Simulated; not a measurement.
An input meant for B9 (charge 0, doublet).

```yaml
crystal:
  periodic: [false, false, false]
  atoms:
    - {symbol: B, position_ang: [1.572203, 1.379318, 0.154864]}
    - {symbol: B, position_ang: [-1.307137, 1.422213, -0.282983]}
    - {symbol: B, position_ang: [0.149850, 1.923720, -0.092585]}
    - {symbol: B, position_ang: [-1.537325, -1.367243, -0.150810]}
    - {symbol: B, position_ang: [-2.041894, 0.067565, -0.313306]}
    - {symbol: B, position_ang: [1.313723, -1.393787, 0.282862]}
    - {symbol: B, position_ang: [2.079920, -0.055956, 0.317993]}
    - {symbol: B, position_ang: [-0.101851, -0.034970, -0.013539]}
    - {symbol: B, position_ang: [-0.127489, -1.940860, 0.097495]}
basis:
  gaussian: {orbitals: STO-3G}
magnetization: {spin_polarized: true, initial_magnetization: 1}
hamiltonian: {xc: {name: B97}}
smearing: {width: 0.1}
output: {forces: true}
```

```sh
$ dft run in.yaml --threads 4 --pin off --events-out ev --progress --plain --max-ram 4787MiB
```

Q: Predict how the program answers.

A: The input was rejected before any iteration. The input holds a key that doesn't belong there.
```
Error: YAML parse error: error: line 17 column 1: unknown field `smearing`, expected one of crystal, accuracy, basis, kpoints, hamiltonian, magnetization, projection, total_charge, correlation, batch, efield, external_charges, scf, relax, neb, saddle, md, ramp, phonons, dielectric, real_time, elastic, magnetic_configurations, gw, evaluate, workflow, output, checkpoint, execution
  --> <input>:17:1
   |
15 | magnetization: {spin_polarized: true, initial_magnetization: 1}
16 | hamiltonian: {xc: {name: B97}}
17 | smearing: {width: 0.1}
   | ^ unknown field `smearing`, expected one of crystal, accuracy, basis, kpoints, hamiltonian, magnetization, projection, total_charge, correlation, batch, efield, external_charges, scf, relax, neb, saddle, md, ramp, phonons, dielectric, real_time, elastic, magnetic_configurations, gw, evaluate, workflow, output, checkpoint, execution
18 | output: {forces: true}
   |
```

The run behind this (9 atoms in its input) lasted 0.05 s of wall time on 4 threads of Arm Neoverse V2. The host was shared with other jobs. The program was a development build.
